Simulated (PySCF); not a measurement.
PySCF job for Al(Br)(OH)2 (AlBrH2O2), SMILES [OH][Al]([OH])[Br], PBE/def2-TZVPD. Geometry: r2SCAN-D4/def2-SVP. One conformer was computed; it need not be the lowest.

```python
import numpy as np
from pyscf import gto, scf, dft, lo
from pyscf.data import radii
from pyscf.prop.polarizability import rks as pol

mol = gto.M(
    atom='''
    Al    0.00000000   -0.00000000   -0.96713733
    Br   -0.00000000    0.00000000    1.28860986
    O    -0.00000000    1.44110298   -1.84829164
    H     0.00000000    2.32687633   -1.47794678
    O     0.00000000   -1.44110299   -1.84829163
    H    -0.00000001   -2.32687632   -1.47794678
    ''',
    basis='def2-TZVPD',
    charge=0,
    spin=0,
    symmetry=True,
    max_memory=1600,
    verbose=4,
)
mf = dft.RKS(mol, xc='pbe').density_fit(auxbasis='def2-universal-jkfit')
mf.grids.level = 3
mf.conv_tol = 1e-10
mf.max_cycle = 100
mf.kernel()
mf.analyze()

# [left out here: the lines that compute and print the populations, bond orders and multipoles]
```

Log of the run:

```
PySCF version 2.14.0

[INPUT] verbose = 4
[INPUT] num. atoms = 6
[INPUT] num. electrons = 66
[INPUT] charge = 0
[INPUT] spin (= nelec alpha-beta = 2S) = 0
[INPUT] symmetry True subgroup None
[INPUT] Mole.unit = angstrom
[INPUT] Symbol           X                Y                Z      unit          X                Y                Z       unit  Magmom
[INPUT]  1 Al     0.000000000000   0.000000000000  -0.967137330000 AA    0.000000000000   0.000000000000  -1.827624678543 Bohr   0.0
[INPUT]  2 Br     0.000000000000   0.000000000000   1.288609860000 AA    0.000000000000   0.000000000000   2.435119716814 Bohr   0.0
[INPUT]  3 O      0.000000000000   1.441102980000  -1.848291640000 AA    0.000000000000   2.723289949495  -3.492764997923 Bohr   0.0
[INPUT]  4 H      0.000000000000   2.326876330000  -1.477946780000 AA    0.000000000000   4.397158989433  -2.792914640883 Bohr   0.0
[INPUT]  5 O      0.000000000000  -1.441102990000  -1.848291630000 AA    0.000000000000  -2.723289968392  -3.492764979026 Bohr   0.0
[INPUT]  6 H     -0.000000010000  -2.326876320000  -1.477946780000 AA   -0.000000018897  -4.397158970536  -2.792914640883 Bohr   0.0

nuclear repulsion = 296.68627409935
point group symmetry = C2v
symmetry origin: [-2.86322140e-10 -2.00425501e-09  2.57689922e-09]
symmetry axis x: [ 1.00000000e+00 -5.28149510e-10 -1.14299087e-10]
symmetry axis y: [-5.28149510e-10 -1.00000000e+00  2.08751129e-10]
symmetry axis z: [1.14299087e-10 2.08751002e-10 1.00000000e+00]
num. orbitals of irrep A1 = 78
num. orbitals of irrep A2 = 25
num. orbitals of irrep B1 = 38
num. orbitals of irrep B2 = 57
number of shells = 72
number of NR pGTOs = 313
number of NR cGTOs = 198
basis = def2-TZVPD
ecp = {}


[settings echo left out]
init E= -2966.95893367898
HOMO (B2) = -0.311758403201011  LUMO (A1) = -0.102681143924741  gap/eV = 5.68928
cycle= 1 E= -2967.51396302109  delta_E= -0.555  |g|= 1.34  |ddm|= 2.57
HOMO (A2) = -0.0715940848000436  LUMO (A1) = -0.0281964024384607  gap/eV = 1.18091
cycle= 2 E= -2965.11038158416  delta_E=  2.4  |g|= 3.48  |ddm|= 2.77
HOMO (B2) = -0.229372809680811  LUMO (A1) = -0.0735855032047397  gap/eV = 4.23919
cycle= 3 E= -2967.7972934238  delta_E= -2.69  |g|= 0.271  |ddm|= 2.35
HOMO (A2) = -0.279348644997041  LUMO (A1) = -0.0740458622945965  gap/eV = 5.58657
cycle= 4 E= -2967.8140803965  delta_E= -0.0168  |g|= 0.16  |ddm|= 0.492
HOMO (B2) = -0.268805718920342  LUMO (A1) = -0.0720968404715094  gap/eV = 5.35272
cycle= 5 E= -2967.82124502594  delta_E= -0.00716  |g|= 0.0697  |ddm|= 0.217
HOMO (B2) = -0.269722834202898  LUMO (A1) = -0.0703845695177776  gap/eV = 5.42427
cycle= 6 E= -2967.82192837479  delta_E= -0.000683  |g|= 0.0118  |ddm|= 0.0534
HOMO (B2) = -0.270083522908727  LUMO (A1) = -0.0713053796492247  gap/eV = 5.40903
cycle= 7 E= -2967.82195736867  delta_E= -2.9e-05  |g|= 0.00495  |ddm|= 0.0119
HOMO (B2) = -0.269849856599618  LUMO (A1) = -0.0710545751116456  gap/eV = 5.40950
cycle= 8 E= -2967.82196380251  delta_E= -6.43e-06  |g|= 0.00048  |ddm|= 0.00486
HOMO (B2) = -0.269877700339961  LUMO (A1) = -0.0710650833186861  gap/eV = 5.40997
cycle= 9 E= -2967.82196384042  delta_E= -3.79e-08  |g|= 8.45e-05  |ddm|= 0.000399
HOMO (B2) = -0.269874586952435  LUMO (A1) = -0.071062443751984  gap/eV = 5.40995
cycle= 10 E= -2967.82196384186  delta_E= -1.44e-09  |g|= 2.21e-05  |ddm|= 7.78e-05
HOMO (B2) = -0.269873749597525  LUMO (A1) = -0.0710625483431215  gap/eV = 5.40993
cycle= 11 E= -2967.82196384199  delta_E= -1.31e-10  |g|= 3.47e-06  |ddm|= 2.11e-05
HOMO (B2) = -0.26987384486952  LUMO (A1) = -0.0710627537081407  gap/eV = 5.40993
cycle= 12 E= -2967.82196384199  delta_E= 9.09e-13  |g|= 3.82e-07  |ddm|= 3.63e-06
HOMO (B2) = -0.269873826449889  LUMO (A1) = -0.0710627742837033  gap/eV = 5.40992
Extra cycle  E= -2967.821963842  delta_E= -3.64e-12  |g|= 5.72e-07  |ddm|= 8.42e-07
converged SCF energy = -2967.821963842
**** SCF Summaries ****
Total Energy =                       -2967.821963841997331
Nuclear Repulsion Energy =             296.686274099349532
One-electron Energy =                -4720.094223673724628
Two-electron Energy =                 1455.585985732377821
Two-electron Coulomb Energy =         1582.919795367785355
DFT Exchange-Correlation Energy =     -127.333809635407462
HOMO-LUMO gap [eV] =                     5.409924285536440
Wave-function symmetry = A1
occupancy for each irrep:     A1   A2   B1   B2
                              16    2    6    9
**** MO energy ****
MO #1 (A1 #1), energy= -481.010847896701 occ= 2
MO #2 (A1 #2), energy= -61.8156763204458 occ= 2
MO #3 (A1 #3), energy= -55.7284716096407 occ= 2
MO #4 (B1 #1), energy= -55.7269020846433 occ= 2
MO #5 (B2 #1), energy= -55.7266675928057 occ= 2
MO #6 (A1 #4), energy= -55.401311860616 occ= 2
MO #7 (B2 #2), energy= -18.7527993323031 occ= 2
MO #8 (A1 #5), energy= -18.7527987434636 occ= 2
MO #9 (A1 #6), energy= -8.41047242788931 occ= 2
MO #10 (A1 #7), energy= -6.28354433411441 occ= 2
MO #11 (B1 #2), energy= -6.27872059755903 occ= 2
[...]
pop of  0 Al 3px          0.36592
pop of  0 Al 3py          0.40389
pop of  0 Al 3pz          0.43252
pop of  0 Al 4px          0.00291
pop of  0 Al 4py          0.00719
pop of  0 Al 4pz          0.01071
pop of  0 Al 5px          0.00029
pop of  0 Al 5py          0.00055
pop of  0 Al 5pz          0.00078
pop of  0 Al 6px          0.00010
pop of  0 Al 6py          0.00074
pop of  0 Al 6pz          0.00063
pop of  0 Al 3dxy         0.01636
pop of  0 Al 3dyz         0.00777
pop of  0 Al 3dz^2        0.00630
pop of  0 Al 3dxz         0.00928
pop of  0 Al 3dx2-y2      0.00419
pop of  0 Al 4dxy         0.00012
pop of  0 Al 4dyz         0.00111
pop of  0 Al 4dz^2        0.00170
pop of  0 Al 4dxz         0.00030
pop of  0 Al 4dx2-y2      0.00033
pop of  0 Al 5dxy         0.00043
pop of  0 Al 5dyz         0.00153
pop of  0 Al 5dz^2        0.00265
pop of  0 Al 5dxz         0.00060
pop of  0 Al 5dx2-y2      0.00118
pop of  0 Al 4f-3         0.00093
pop of  0 Al 4f-2         0.00011
pop of  0 Al 4f-1         0.00157
pop of  0 Al 4f+0         0.00113
pop of  0 Al 4f+1         0.00073
pop of  0 Al 4f+2         0.00047
pop of  0 Al 4f+3         0.00133
pop of  1 Br 1s           1.99997
pop of  1 Br 2s           1.99922
pop of  1 Br 3s           1.99891
pop of  1 Br 4s           1.88981
pop of  1 Br 5s           0.00243
pop of  1 Br 6s           0.00190
pop of  1 Br 7s           0.00077
pop of  1 Br 2px          1.99998
pop of  1 Br 2py          1.99998
pop of  1 Br 2pz          1.99998
pop of  1 Br 3px          1.99973
pop of  1 Br 3py          1.99974
pop of  1 Br 3pz          1.99967
pop of  1 Br 4px          1.88526
pop of  1 Br 4py          1.91010
pop of  1 Br 4pz          1.59624
pop of  1 Br 5px          0.00139
pop of  1 Br 5py          0.00132
pop of  1 Br 5pz          0.00105
pop of  1 Br 6px          0.00030
pop of  1 Br 6py          0.00030
pop of  1 Br 6pz          0.00058
pop of  1 Br 7px          0.00020
pop of  1 Br 7py          0.00030
pop of  1 Br 7pz          0.00048
pop of  1 Br 3dxy         1.99989
pop of  1 Br 3dyz         1.99987
pop of  1 Br 3dz^2        1.99985
pop of  1 Br 3dxz         1.99987
pop of  1 Br 3dx2-y2      1.99989
pop of  1 Br 4dxy         0.00023
pop of  1 Br 4dyz         0.00286
pop of  1 Br 4dz^2        0.00816
pop of  1 Br 4dxz         0.00325
pop of  1 Br 4dx2-y2      0.00018
pop of  1 Br 5dxy         0.00018
pop of  1 Br 5dyz         0.00040
pop of  1 Br 5dz^2        0.00065
pop of  1 Br 5dxz         0.00044
pop of  1 Br 5dx2-y2      0.00009
pop of  1 Br 6dxy         0.00018
pop of  1 Br 6dyz         0.00013
pop of  1 Br 6dz^2        0.00023
pop of  1 Br 6dxz         0.00012
pop of  1 Br 6dx2-y2      0.00009
pop of  1 Br 7dxy         0.00006
pop of  1 Br 7dyz         0.00017
pop of  1 Br 7dz^2        0.00004
pop of  1 Br 7dxz         0.00019
pop of  1 Br 7dx2-y2      0.00004
pop of  1 Br 4f-3         0.00000
pop of  1 Br 4f-2         0.00001
pop of  1 Br 4f-1         0.00031
pop of  1 Br 4f+0         0.00095
pop of  1 Br 4f+1         0.00036
pop of  1 Br 4f+2         0.00001
pop of  1 Br 4f+3         0.00000
pop of  2 O 1s            1.99993
pop of  2 O 2s            1.62530
pop of  2 O 3s            0.00202
pop of  2 O 4s            0.00110
pop of  2 O 5s            0.00063
pop of  2 O 6s            0.00015
pop of  2 O 2px           1.84005
pop of  2 O 2py           1.45764
pop of  2 O 2pz           1.79684
pop of  2 O 3px           0.00534
pop of  2 O 3py           0.00289
pop of  2 O 3pz           0.00420
pop of  2 O 4px           0.00074
pop of  2 O 4py           0.00098
pop of  2 O 4pz           0.00093
pop of  2 O 5px           0.00140
pop of  2 O 5py           0.00021
pop of  2 O 5pz           0.00100
pop of  2 O 3dxy          0.00004
pop of  2 O 3dyz          0.00366
pop of  2 O 3dz^2         0.00202
pop of  2 O 3dxz          0.00222
pop of  2 O 3dx2-y2       0.00174
pop of  2 O 4dxy          0.00009
pop of  2 O 4dyz          0.00045
pop of  2 O 4dz^2         0.00057
pop of  2 O 4dxz          0.00073
pop of  2 O 4dx2-y2       0.00041
pop of  2 O 5dxy          0.00023
pop of  2 O 5dyz          0.00038
pop of  2 O 5dz^2         0.00024
pop of  2 O 5dxz          0.00025
pop of  2 O 5dx2-y2       0.00068
pop of  2 O 4f-3          0.00037
pop of  2 O 4f-2          0.00000
pop of  2 O 4f-1          0.00006
pop of  2 O 4f+0          0.00011
pop of  2 O 4f+1          0.00000
pop of  2 O 4f+2          0.00038
pop of  2 O 4f+3          0.00021
pop of  3 H 1s            0.62513
pop of  3 H 2s            0.00536
pop of  3 H 3s            0.00578
pop of  3 H 2px           0.00324
pop of  3 H 2py           0.00098
pop of  3 H 2pz           0.00283
pop of  3 H 3px           0.00056
pop of  3 H 3py           0.00024
pop of  3 H 3pz           0.00080
pop of  4 O 1s            1.99993
pop of  4 O 2s            1.62530
pop of  4 O 3s            0.00202
pop of  4 O 4s            0.00110
pop of  4 O 5s            0.00063
pop of  4 O 6s            0.00015
pop of  4 O 2px           1.84005
pop of  4 O 2py           1.45764
pop of  4 O 2pz           1.79684
pop of  4 O 3px           0.00534
pop of  4 O 3py           0.00289
pop of  4 O 3pz           0.00420
pop of  4 O 4px           0.00074
pop of  4 O 4py           0.00098
pop of  4 O 4pz           0.00093
pop of  4 O 5px           0.00140
pop of  4 O 5py           0.00021
pop of  4 O 5pz           0.00100
pop of  4 O 3dxy          0.00004
pop of  4 O 3dyz          0.00366
pop of  4 O 3dz^2         0.00202
pop of  4 O 3dxz          0.00222
pop of  4 O 3dx2-y2       0.00174
pop of  4 O 4dxy          0.00009
pop of  4 O 4dyz          0.00045
pop of  4 O 4dz^2         0.00057
pop of  4 O 4dxz          0.00073
pop of  4 O 4dx2-y2       0.00041
pop of  4 O 5dxy          0.00023
pop of  4 O 5dyz          0.00038
pop of  4 O 5dz^2         0.00024
pop of  4 O 5dxz          0.00025
pop of  4 O 5dx2-y2       0.00068
pop of  4 O 4f-3          0.00037
pop of  4 O 4f-2          0.00000
pop of  4 O 4f-1          0.00006
pop of  4 O 4f+0          0.00011
pop of  4 O 4f+1          0.00000
pop of  4 O 4f+2          0.00038
pop of  4 O 4f+3          0.00021
pop of  5 H 1s            0.62513
pop of  5 H 2s            0.00536
pop of  5 H 3s            0.00578
pop of  5 H 2px           0.00324
pop of  5 H 2py           0.00098
pop of  5 H 2pz           0.00283
pop of  5 H 3px           0.00056
pop of  5 H 3py           0.00024
pop of  5 H 3pz           0.00080
 [note: PySCF takes these on meta-Lowdin orbitals]
 ** Mulliken atomic charges  **
charge of    0Al =      1.11054
charge of    1Br =     -0.30830
charge of    2O =     -0.75621
charge of    3H =      0.35509
charge of    4O =     -0.75621
charge of    5H =      0.35509
Dipole moment(X, Y, Z, Debye): -0.00000,  0.00000,  0.68248
Mulliken charges [ 0.5365 -0.3063 -0.4002  0.2851 -0.4002  0.2851] spin [0. 0. 0. 0. 0. 0.]
lowdin charges [-0.1111  0.3445 -0.1476  0.0309 -0.1476  0.0309] spin [0. 0. 0. 0. 0. 0.]
meta_lowdin charges [ 1.1105 -0.3083 -0.7562  0.3551 -0.7562  0.3551] spin [0. 0. 0. 0. 0. 0.]
IAO charges [ 1.1612 -0.3024 -0.8063  0.3768 -0.8063  0.3768] spin [0. 0. 0. 0. 0. 0.]
bond order Al1-Br2: Mayer 0.867, Wiberg (Lowdin) 1.953
bond order Al1-O3: Mayer 1.285, Wiberg (Lowdin) 1.631
bond order Br2-O3: Mayer 0.093, Wiberg (Lowdin) 0.222
bond order Al1-H4: Mayer 0.026, Wiberg (Lowdin) 0.172
bond order O3-H4: Mayer 0.940, Wiberg (Lowdin) 1.271
bond order Al1-O5: Mayer 1.285, Wiberg (Lowdin) 1.631
bond order Br2-O5: Mayer 0.093, Wiberg (Lowdin) 0.222
bond order O3-O5: Mayer 0.035, Wiberg (Lowdin) 0.208
bond order Al1-H6: Mayer 0.026, Wiberg (Lowdin) 0.172
bond order O5-H6: Mayer 0.940, Wiberg (Lowdin) 1.271
dipole / D [-0.      0.      0.6825] traceless quadrupole (Buckingham) / D A [[  2.1097   0.       0.    ]
 [  0.      10.2581  -0.    ]
 [  0.      -0.     -12.3678]]
ESP charges [ 0.7811 -0.2668 -0.5861  0.3289 -0.5861  0.3289]
Isotropic polarizability 56.6182942758
Polarizability anisotropy 16.7057445653
```

The run converged.
